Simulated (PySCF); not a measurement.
[Zn(OCH3)(SH)], neutral singlet in the gas phase. 

Cartesian coordinates (Å):
```xyz
8

Zn    -0.4486    -0.1631    -0.2719
O     -0.2850     1.6142    -0.3125
C     -1.3730     2.5085    -0.3356
H     -2.0319     2.3948    -1.2333
H     -0.9797     3.5517    -0.3607
H     -2.0338     2.4391     0.5654
S     -0.4248    -2.3357    -0.2481
H     -0.4098    -2.3724     1.1172
```
Charge 0, multiplicity 1.

All levels are single points at this geometry (BP86-D3(BJ)/def2-SVP); Pople sets use spherical d functions. Orbital energies aren't observables, and empty levels follow the basis.

HF/3-21G in PySCF gives dipole (D) = 2.33.

Q: Estimate the dipole (D) from each of these levels: PBE-D3(BJ)/def2-TZVP in PySCF; TPSSh-D3(BJ)/def2-TZVP in PySCF; B3LYP/3-21G in PySCF; B3LYP/6-31G* (LANL2DZ on Zn) in PySCF; B3LYP/LANL2DZ in PySCF; BP86/6-31G* (LANL2DZ on Zn) in PySCF; HF/6-31G* (LANL2DZ on Zn) in PySCF; HF/STO-3G in PySCF.

A: 
| level | dipole (D) |
|---|---|
| PBE-D3(BJ)/def2-TZVP in PySCF | 1.21 |
| TPSSh-D3(BJ)/def2-TZVP in PySCF | 1.25 |
| B3LYP/3-21G in PySCF | 2.11 |
| B3LYP/6-31G* (LANL2DZ on Zn) in PySCF | 1.54 |
| B3LYP/LANL2DZ in PySCF | 2.00 |
| BP86/6-31G* (LANL2DZ on Zn) in PySCF | 1.54 |
| HF/6-31G* (LANL2DZ on Zn) in PySCF | 1.75 |
| HF/STO-3G in PySCF | 0.86 |
